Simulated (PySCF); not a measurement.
Isomers of C3H16Si4, one conformer each; single-point electronic energies without zero-point terms and without any empirical dispersion term.

Level: PBE0/pcSseg-1 in PySCF, non-relativistic, each on one gas-phase PBE0-D3(BJ)/def2-SVP geometry that isn't relaxed in the solvent. The solvent is an IEF-PCM continuum (van der Waals radii × 1.2). Specific hydrogen bonds and non-electrostatic terms are outside this model.

| isomer | relative energy, gas (kJ/mol) | dipole (D) |
| --- | --- | --- |
| `C[Si@@H](C[SiH3])C([SiH3])[SiH3]` | 0.0 | 0.70 |
| `C[SiH2][C@H]([SiH3])[SiH2]C[SiH3]` | 1.2 | 0.93 |
| `[SiH3]C[SiH2]C[SiH2]C[SiH3]` | 6.9 | 1.67 |
| `CC[SiH2][Si@@H]([SiH3])[SiH2]C` | 11.7 | 1.29 |
| `[SiH3][SiH]([SiH2]CCC)[SiH3]` | 43.3 | 1.09 |
| `CCC[SiH2][SiH2][SiH2][SiH3]` | 49.3 | 1.14 |
| `CC(C)[Si]([SiH3])([SiH3])[SiH3]` | 52.9 | 1.22 |
| `CC(C)[SiH2][SiH2][SiH2][SiH3]` | 54.8 | 0.85 |

**Question.** How do the relative energies look in methanol (ε = 32.61)?

**Answer.** 
```json
{"isomer": "`C[Si@@H](C[SiH3])C([SiH3])[SiH3]`", "relative energy, solvent (kJ/mol)": "0.0", "E(solvent) − E(gas) (kJ/mol)": "-6.4", "dipole in solvent (D)": "0.93"}
{"isomer": "`C[SiH2][C@H]([SiH3])[SiH2]C[SiH3]`", "relative energy, solvent (kJ/mol)": "0.8", "E(solvent) − E(gas) (kJ/mol)": "-6.8", "dipole in solvent (D)": "1.25"}
{"isomer": "`[SiH3]C[SiH2]C[SiH2]C[SiH3]`", "relative energy, solvent (kJ/mol)": "5.2", "E(solvent) − E(gas) (kJ/mol)": "-8.1", "dipole in solvent (D)": "2.30"}
{"isomer": "`CC[SiH2][Si@@H]([SiH3])[SiH2]C`", "relative energy, solvent (kJ/mol)": "12.6", "E(solvent) − E(gas) (kJ/mol)": "-5.5", "dipole in solvent (D)": "1.79"}
{"isomer": "`[SiH3][SiH]([SiH2]CCC)[SiH3]`", "relative energy, solvent (kJ/mol)": "46.2", "E(solvent) − E(gas) (kJ/mol)": "-3.6", "dipole in solvent (D)": "1.33"}
{"isomer": "`CCC[SiH2][SiH2][SiH2][SiH3]`", "relative energy, solvent (kJ/mol)": "52.2", "E(solvent) − E(gas) (kJ/mol)": "-3.5", "dipole in solvent (D)": "1.34"}
{"isomer": "`CC(C)[Si]([SiH3])([SiH3])[SiH3]`", "relative energy, solvent (kJ/mol)": "55.4", "E(solvent) − E(gas) (kJ/mol)": "-3.9", "dipole in solvent (D)": "1.60"}
{"isomer": "`CC(C)[SiH2][SiH2][SiH2][SiH3]`", "relative energy, solvent (kJ/mol)": "57.9", "E(solvent) − E(gas) (kJ/mol)": "-3.3", "dipole in solvent (D)": "1.10"}
```

The order is unchanged. Conformers: `[CH3:1][Si@@H:2]([CH2:3][SiH3:4])[CH:5]([SiH3:6])[SiH3:7]` with C1–Si2–C3–Si4 -55°, C1–Si2–C5–Si6 -47°; `[CH3:1][SiH2:2][C@H:3]([SiH3:4])[SiH2:5][CH2:6][SiH3:7]` with C1–Si2–C3–Si4 65°, Si2–C3–Si5–C6 -56°, C3–Si5–C6–Si7 -56°; `[SiH3:1][CH2:2][SiH2:3][CH2:4][SiH2:5][CH2:6][SiH3:7]` with Si1–C2–Si3–C4 58°, C2–Si3–C4–Si5 179°, Si3–C4–Si5–C6 -63°, C4–Si5–C6–Si7 -177°; `[CH3:1][CH2:2][SiH2:3][Si@@H:4]([SiH3:5])[SiH2:6][CH3:7]` with C1–C2–Si3–Si4 180°, C2–Si3–Si4–Si5 -41°, Si3–Si4–Si6–C7 -52°; `[CH3:1][CH2:2][CH2:3][SiH2:4][SiH:5]([SiH3:6])[SiH3:7]` with C1–C2–C3–Si4 179°, C2–C3–Si4–Si5 -179°, C3–Si4–Si5–Si6 61°; `[CH3:1][CH2:2][CH2:3][SiH2:4][SiH2:5][SiH2:6][SiH3:7]` with C1–C2–C3–Si4 -179°, C2–C3–Si4–Si5 180°, C3–Si4–Si5–Si6 177°, Si4–Si5–Si6–Si7 57°; `[CH3:1][CH:2]([CH3:3])[SiH2:4][SiH2:5][SiH2:6][SiH3:7]` with C1–C2–Si4–Si5 -177°, C2–Si4–Si5–Si6 45°, Si4–Si5–Si6–Si7 54°. `[SiH3]C[SiH2]C[SiH2]C[SiH3]` gains most from the continuum, and it has the largest gas-phase dipole. The gains span 4.8 kJ/mol, the gas-phase energies 54.8 kJ/mol.

Timing: 16 timed runs behind this (PBE0/pcSseg-1 NMR shielding; inputs of 23 atoms) needed 38 s to 1.9 min of wall time each (median 92 s), on one thread of various Arm Neoverse and Intel Xeon processors. The hosts were shared with other jobs, which can slow a run.
